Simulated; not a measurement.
Program: an electronic-structure code. Geometries: PBE0-D4/def2-TZVP. ΔE: electronic, gas phase. CCSD(T)/CBS adds triple-zeta CCSD(T) − MP2 to the extrapolated MP2 energy (def2 sets, frozen cores). This one scheme is used for every species. DFT in def2-TZVPP. B3LYP here is the variant with VWN-RPA as its local correlation; programs differ in this. For Se outer-core shells are correlated without core-valence functions, which leaves a few kJ/mol of doubt a bond. Scalar relativity is left out up to krypton. One conformer a species, not always the lowest.

Consider the substitution at a C–N bond: `BNC(=O)S` + `O=C[SeH]` → `O=C[Se]C(=O)S` + `BN`.

```json
{"level": "B3LYP-D4", "ΔE (eV)": "0.19"}
{"level": "r2SCAN0-D4", "ΔE (eV)": "0.29"}
{"level": "PBE-QIDH", "ΔE (eV)": "0.28"}
{"level": "PBE", "ΔE (eV)": "0.13"}
{"level": "PBE0", "ΔE (eV)": "0.26"}
{"level": "CCSD/def2-SVP", "ΔE (eV)": "0.48"}
{"level": "SCS-MP2/def2-QZVPP", "ΔE (eV)": "0.19"}
{"level": "CCSD/CBS(def2)", "ΔE (eV)": "0.27"}
```

Task: What does CCSD(T)/CBS give? (An estimate is asked.)

Result: the program gave: +0.19 eV. The listed levels differ from it by 0.00, 0.10, 0.09, -0.06, 0.07, 0.29, 0.00, 0.08 eV.

Task: What do rigid-rotor, harmonic-oscillator terms from PBE0-D4/def2-TZVP frequencies (298.15 K, 1 bar) make of the CCSD(T)/CBS value? (Estimate.)

Result: Computed: ΔZPE = +0.03 eV, ΔH = +0.25 eV, ΔS = -1 J/(mol·K), ΔG = +0.25 eV. Modes under 50 cm⁻¹ make the entropy rough.

Largest T1 diagnostic among the species: 0.017.

At CCSD(T), def2-SVP lies +0.23 eV from the extrapolated value and def2-TZVPP +0.03 eV. The D4 term adds −0.06 eV with B3LYP and −0.03 eV with PBE0; it sums over pairs of atoms, weighted by their polarisabilities, and B3LYP, whose exchange is more repulsive, gets the larger term. Leaving LDA and LC-ωPBE aside and taking each functional with its dispersion term where it has one, the values, not all of them listed here, spread over 0.26 eV, from BLYP-D4 to BHLYP-D4. LDA lies +0.08 eV from PBE without D4.

CCSD(T)/CBS has its own doubt, a few kJ/mol and more with outer-core shells, so smaller differences from it don't rank the levels.

Wall times of runs on species here (5 to 9 atoms): BLYP-D4/def2-TZVPP single point (4 runs), 0.6 to 2.9 s each; LC-wPBE/def2-TZVPP single point (3 runs), 2 to 3.7 s each; CCSD(T)/def2-SVP single point (4 runs), 0.35 to 16 s each; MP2/def2-QZVPP single point (3 runs), 16 to 46 s each; PBE0-D4/def2-TZVP relaxation (4 runs), 3.3 s to 1.7 min each; PBE0-D4/def2-TZVP vibrational analysis (4 runs), 9 s to 3.6 min each. They ran on 2 to 4 threads of Arm Neoverse N1 or Intel Xeon Platinum 8559C (where recorded). Some hosts were shared with other jobs. The program was a development build.
